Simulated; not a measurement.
The cluster GeC5. The state is a singlet with charge 0. Geometry PBE-D4/def2-SVP.

```xyz
6

Ge    1.326   -0.946   -1.233
C     1.166    0.485    0.144
C     0.384    1.142    0.964
C    -1.502   -0.344    0.076
C    -0.588   -0.897   -0.681
C    -0.785    0.561    0.730
```

The restricted singlet is unstable towards broken spin symmetry in Hartree–Fock (as tested in another run); at BLYP-D4/def2-TZVP, r2SCAN-D4/def2-TZVP, PBE0-D4/def2-SVP, PBE0-D4/def2-TZVP and others this wasn't settled. Another isomer (singlet) lies 0.63 eV lower at PBE0-D4/def2-TZVP; other spin states weren't run for this one.

(1) Estimate the orbital energies around the gap (eV) with BLYP-D4/def2-TZVP, r2SCAN-D4/def2-TZVP, PBE0-D4/def2-SVP, PBE0-D4/def2-TZVP, CAM-B3LYP-D4/def2-TZVP.

Answers

(1) 
```csv
orbital,BLYP-D4/def2-TZVP,r2SCAN-D4/def2-TZVP,PBE0-D4/def2-SVP,PBE0-D4/def2-TZVP,CAM-B3LYP-D4/def2-TZVP
HOMO−9,-16.28,-17.38,-18.63,-18.73,-20.30
HOMO−8,-13.70,-14.55,-15.75,-15.77,-17.22
HOMO−7,-13.55,-14.32,-15.59,-15.55,-17.11
HOMO−6,-10.15,-10.77,-11.86,-11.81,-13.30
HOMO−5,-10.01,-10.69,-11.81,-11.77,-13.15
HOMO−4,-9.57,-10.19,-11.26,-11.23,-12.61
HOMO−3,-7.41,-7.87,-8.79,-8.74,-9.97
HOMO−2,-7.36,-7.84,-8.69,-8.64,-9.88
HOMO−1,-7.15,-7.55,-8.32,-8.36,-9.70
HOMO,-5.48,-5.89,-6.62,-6.58,-7.71
LUMO,-4.83,-5.04,-4.07,-4.14,-2.87
LUMO+1,-2.68,-2.57,-1.72,-1.74,-0.79
LUMO+2,-2.29,-2.38,-1.71,-1.74,-0.54
LUMO+3,-2.12,-2.01,-1.04,-1.05,0.26
LUMO+4,-1.16,-1.16,-0.36,-0.42,0.71
LUMO+5,-0.64,-0.47,0.18,0.05,1.03
```

Wall-clock times with 6 atoms in the input: PBE0-D4/def2-SVP single point, 1.1 s; BLYP-D4/def2-TZVP single point, 1.8 s; CAM-B3LYP-D4/def2-TZVP single point, 3 s; r2SCAN-D4/def2-TZVP single point, 3.6 s; PBE0-D4/def2-TZVP single point, 3.7 s. They ran on 4 threads of Arm Neoverse V2. Launch command: `dft run in.yaml --threads 4 --pin off --events-out ev --progress --plain --max-ram 4787MiB`. Each time covers all that its run computed. The hosts were shared, and the program was a development build.
